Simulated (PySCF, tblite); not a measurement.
Parent: `[CH2:1]=[CH:2]/[CH:3]=[N:4]/[NH2:5]` with C1–C2–C3–N4 179°, C3–N4–N5–H 17° and 158°, C3H6N2.

Structures optimised with GFN2-xTB, isolated species. One conformer each, not checked by frequencies here.

| coordinate of the parent | value |
| --- | --- |
| C1=C2 | 1.330 Å |
| C2–C3 | 1.438 Å |
| C3=N4 | 1.275 Å |
| N4–N5 | 1.336 Å |
| C1–C2–C3 | 123.6° |
| C2–C3–N4 | 120.2° |
| C3–N4–N5 | 120.6° |

How does the shared frame change in `[CH2:1]=[CH:2]/[CH:3]=[N:4]/[NH:5][CH2:6][CH3:7]` with C1–C2–C3–N4 -178°, C3–N4–N5–C6 -160°, N4–N5–C6–C7 83°, C5H10N2? Atoms pair as C1 = C1, C2 = C2, C3 = C3, N4 = N4, N5 = N5 (parent first).

| parent | relative | value in the relative | change |
| --- | --- | --- | --- |
| C1=C2 | C1=C2 | 1.331 Å | +0.001 |
| C2–C3 | C2–C3 | 1.436 Å | -0.002 |
| C3=N4 | C3=N4 | 1.277 Å | +0.002 |
| N4–N5 | N4–N5 | 1.327 Å | -0.009 |
| C1–C2–C3 | C1–C2–C3 | 123.9° | +0.3 |
| C2–C3–N4 | C2–C3–N4 | 120.1° | -0.1 |
| C3–N4–N5 | C3–N4–N5 | 121.1° | +0.5 |

Of the parent's bonds, N4–N5 changes most (-0.009 Å). Bonds of the relative outside the shared frame: N5–C6 1.441, C6–C7 1.529 Å.

How does the shared frame change in `[CH2:1]=[CH:2]/[C:3]([CH2:4][CH2:5][CH3:6])=[N:7]/[NH2:8]` with C1–C2–C3–C4 -4°, C2–C3–C4–C5 91°, C3–C4–C5–C6 179°, C3–N7–N8–H 22° and 162°, C6H12N2? Atoms pair as C1 = C1, C2 = C2, C3 = C3, N4 = N7, N5 = N8 (parent first).

| parent | relative | value in the relative | change |
| --- | --- | --- | --- |
| C1=C2 | C1=C2 | 1.330 Å | 0.000 |
| C2–C3 | C2–C3 | 1.451 Å | +0.013 |
| C3=N4 | C3=N7 | 1.281 Å | +0.006 |
| N4–N5 | N7–N8 | 1.342 Å | +0.006 |
| C1–C2–C3 | C1–C2–C3 | 126.8° | +3.2 |
| C2–C3–N4 | C2–C3–N7 | 114.5° | -5.7 |
| C3–N4–N5 | C3–N7–N8 | 123.2° | +2.6 |

Of the parent's bonds, C2–C3 changes most (+0.013 Å). Bonds of the relative outside the shared frame: C3–C4 1.511, C4–C5 1.533, C5–C6 1.524 Å.

The numbers are calculated, not measured.

Run times: on one thread of Arm Neoverse V1 (where recorded), GFN2-xTB geometry optimisation in tblite, 0.35 s. Some hosts were shared, so the times are rough.
